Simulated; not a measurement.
Values are calculated unless marked as measured or tabulated.
Sm, configuration [Xe] 4f6 6s2. Code: a radial shooting solver on a logarithmic mesh with Libxc functionals. Model: non-relativistic Kohn-Sham, PBEsol, spin-polarised, spherical densities, point nucleus; open shells are filled with parallel spins first (spin-orbit coupling, left out, can overturn this in heavy ions); relativity is left out, which matters for an element this heavy.

Unscreened Slater integrals over Kohn-Sham orbitals (cm^-1). They are taken over the spin-up orbitals. Empty in this configuration: 5d.

F0(6s,6s): 43956
F0(6s,4f): 57448
G3(6s,4f): 1705.7
F0(6s,5p): 55312
G1(6s,5p): 3336.6
F0(6s,5s): 55869
G0(6s,5s): 1956.3
F0(6s,5d): 50557
G2(6s,5d): 15392
F0(4f,4f): 221800
F2(4f,4f): 103130
F4(4f,4f): 64264
F6(4f,4f): 46110
F0(4f,5p): 140450
F2(4f,5p): 48387
G2(4f,5p): 25958
G4(4f,5p): 19826
F0(4f,5s): 154180
G3(4f,5s): 28029
F0(4f,5d): 90173
F2(4f,5d): 20510
F4(4f,5d): 9871.4
G1(4f,5d): 10600
G3(4f,5d): 8027.7
G5(4f,5d): 5982.2
F0(5p,5p): 117270
F2(5p,5p): 63011
F0(5p,5s): 124060
G1(5p,5s): 84652
F0(5p,5d): 83248
F2(5p,5d): 36682
G1(5p,5d): 41635
G3(5p,5d): 25308
F0(5s,5s): 132410
F0(5s,5d): 85538
G2(5s,5d): 26993
F0(5d,5d): 67335
F2(5d,5d): 32742
F4(5d,5d): 20919

Derived for the open shells (J is the average intra-shell exchange parameter used in DFT+U). 4f: F4/F2 = 0.623, F6/F2 = 0.447, J = (286 F2 + 195 F4 + 250 F6)/6435 = 8322 cm^-1.

Cost: the run behind this took 0.34 s of wall time on one thread (processor not recorded).
